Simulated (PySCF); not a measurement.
Match the calculated data to a structure.

All candidates are C6H7FSi.

- 13C NMR: chemical shifts (computed TMS as zero) by class: 163.9 (1 C), 152.9 (1 C), 143.3 (1 C), 134.3 (1 C), 131.0 (1 C), 123.7 (1 C) ppm [GIAO PBE0/pcSseg-1]
- Dipole: 2.20 D [CAM-B3LYP/def2-SVPD]
- Rotational structure: rotational constants A, B, C: 4.699, 0.986, 0.873 GHz [GFN2-xTB]
- NMR, other nuclei: isotropic shieldings of nuclei other than C and H, by class: 383 (1 F), 343 (1 Si) ppm [GIAO PBE0/pcSseg-1]
- UV, strongest line: among the 8 lowest singlet transitions: S4 at 5.99 eV (207 nm, f = 0.444) [TDDFT CAM-B3LYP/def2-SVPD]
- 1H NMR: chemical shifts (computed TMS as zero) by class: 7.56 (1 H), 6.88 (1 H), 6.10 (1 H), 5.83 (1 H), 5.69 (1 H), 5.64 (1 H), 5.48 (1 H) ppm [GIAO PBE0/pcSseg-1]

Gas-phase values; electronic properties from PySCF, density fitting. Levels stand in brackets. Isolated species at its GFN2-xTB geometry (one conformer only). NMR values are class means; diastereotopic atoms form classes of their own.

Question: Which candidate is it?
A. `FC=C1C=C[SiH2]C=C1`
B. `C=CC1=C[Si@H](F)C=C1`
C. `C=C[Si@@H]1C=CC(F)=C1`

Answer: B. It is `C=CC1=C[Si@H](F)C=C1`. Numbering: `[CH2:1]=[CH:2][C:3]1=[CH:4][Si@H:5]([F:6])[CH:7]=[CH:8]1`. Its formula, C6H7FSi, gives 4 degrees of unsaturation: 1 ring and 3 π bonds in the structure found. 6 carbons fall into 6 classes; from least to most shielded: fully substituted alkene carbon [C3] (163.9 ppm), alkene CH carbon [C8] (152.9 ppm), alkene CH carbon [C2] (143.3 ppm), alkene CH carbon [C7] (134.3 ppm), alkene CH carbon [C4] (131.0 ppm), terminal =CH2 carbon [C1] (123.7 ppm). Hydrogen classes from least to most shielded: 1 H on an alkene CH carbon, C8 (7.56 ppm), 1 H on an alkene CH carbon, C2 (6.88 ppm), 1 H on an alkene CH carbon, C7 (6.10 ppm), 1 H on a terminal =CH2 carbon, C1 (5.83 ppm), 1 H on a terminal =CH2 carbon, C1 (5.69 ppm), 1 H on an alkene CH carbon, C4 (5.64 ppm), 1 H on a fluorine-bound silicon, Si5 (5.48 ppm). The other shieldings belong to: 383 ppm, silicon-bound fluorine [F6]; 343 ppm, fluorine-bound silicon [Si5]. The optimised geometry has point group C1 and is an asymmetric top.

The others, at the same levels:
- `FC=C1C=C[SiH2]C=C1` fails: its computed 13C shifts are 168.1 (1 C), 147.2 (1 C), 144.0 (1 C), 129.1 (1 C), 127.9 (1 C), 126.8 (1 C) ppm, 1H shifts are 7.89 (1 H), 7.02 (1 H), 7.02 (1 H), 6.45 (1 H), 6.29 (1 H), 4.85 (2 H) ppm and strongest line among the 8 lowest singlet transitions is S1 at 5.19 eV (239 nm, f = 0.493) (against S4 at 5.99 eV).
- `C=C[Si@@H]1C=CC(F)=C1` fails: its computed 13C shifts are 182.6 (1 C), 149.6 (1 C), 144.7 (1 C), 143.3 (1 C), 136.1 (1 C), 98.2 (1 C) ppm, 1H shifts are 6.89 (1 H), 6.51 (1 H), 6.46 (1 H), 6.42 (1 H), 6.41 (1 H), 5.06 (1 H), 5.00 (1 H) ppm and strongest line among the 8 lowest singlet transitions is S7 at 6.81 eV (182 nm, f = 0.067) (against S4 at 5.99 eV).

Each candidate is one conformer, not necessarily the lowest. Dipoles, sizes and rotational constants follow the conformer. The torsions of the flexible species, by atom-mapped SMILES:
- `[CH2:1]=[CH:2][C:3]1=[CH:4][Si@H:5]([F:6])[CH:7]=[CH:8]1`: C1–C2–C3–C4 179°
- `[CH2:1]=[CH:2][Si@@H:3]1[CH:4]=[CH:5][C:6]([F:7])=[CH:8]1`: C1–C2–Si3–C4 93°

Wall times with 15 atoms in the input: PBE0/pcSseg-1 NMR shielding (3 runs), 43 to 56 s each; TDDFT CAM-B3LYP/def2-SVPD (3 runs), 87 s to 1.7 min each. They ran on one thread of Arm Neoverse N1. The times give a sense of scale, and aren't a controlled comparison. The hosts were shared with other jobs.
